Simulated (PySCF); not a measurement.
Estimate the missing entries of this data sheet.

BiMe2Ph, C₈H₁₁Bi.
SMILES: `[CH3][Bi]([CH3])[c]1ccccc1`

| property | level | value |
| --- | --- | --- |
| rotational constants A, B, C | PBE0-D3(BJ)/def2-SVP | 2.058, 0.512, 0.478 GHz |
| dipole moment | B3LYP/def2-SVPD | 0.32 D |
| HOMO energy | B3LYP/def2-SVPD | -6.59 eV |
| LUMO energy | B3LYP/def2-SVPD | -0.73 eV |
| lowest singlet excitation | TDDFT B3LYP/def2-SVPD | ? |
| lowest triplet excitation (Tamm–Dancoff) | TDA B3LYP/def2-SVPD | ? |
| static isotropic polarisability | B3LYP/def2-SVPD | 147.4 au |
| 13C chemical shifts (computed TMS as zero) by class | GIAO PBE0/pcSseg-1 (def2-TZVP on Bi) | 157.8 (1 C), 140.1 (2 C), 133.7 (1 C), 133.7 (2 C), 9.9 (2 C) ppm |
| 1H chemical shifts (computed TMS as zero) by class | GIAO PBE0/pcSseg-1 (def2-TZVP on Bi) | ? |

The electronic properties come from PySCF, for the isolated species, density fitting. Geometry: PBE0-D3(BJ)/def2-SVP, one conformer, isolated molecule. Atoms past krypton carry effective core potentials; spin–orbit coupling is left out. Atoms bound to Bi lack the heavy atom's spin–orbit term in their shielding, so their NMR values are less reliable. NMR classes are plain means over equivalent atoms (diastereotopic ones count apart unless rotation or inversion swaps them), as if these changed places fast; in this geometry the members of some classes differ.

(1) Give the 1H chemical shifts (computed TMS as zero) by class.

(2) Give the lowest singlet excitation.

(3) What is the lowest triplet excitation (Tamm–Dancoff)?

Answers

(1) 7.76 (2 H), 7.41 (2 H), 7.41 (1 H), 0.76 (6 H) ppm.

(2) 5.06 eV (245 nm, f = 0.023).

(3) 4.09 eV.

The dipole equals about 1.1 × 10⁻³⁰ C·m (1 D = 3.33564 × 10⁻³⁰ C·m). The rotational constants make it an asymmetric top with κ = (2B − A − C)/(A − C) = -0.96, nearer the prolate limit (−1). The principal polarisabilities are 116.9, 141.3 and 183.9 au; their mean is the isotropic value. With B = h/(8π²I), that is 505.379 GHz u Å² over I, the principal moments of inertia are 245.5, 988.0 and 1058.0 u Å² (most abundant isotopes).

Wall-clock times with 20 atoms in the input: PBE0/pcSseg-1 Bi:def2-TZVP NMR shielding, 66 s; TDDFT B3LYP/def2-SVPD, 1.8 min; PBE0-D3(BJ)/def2-SVP geometry optimisation, 6 min. They ran on one thread of Arm Neoverse V1. The times give a sense of scale, and aren't a controlled comparison. The hosts were shared with other jobs, which can slow a run.
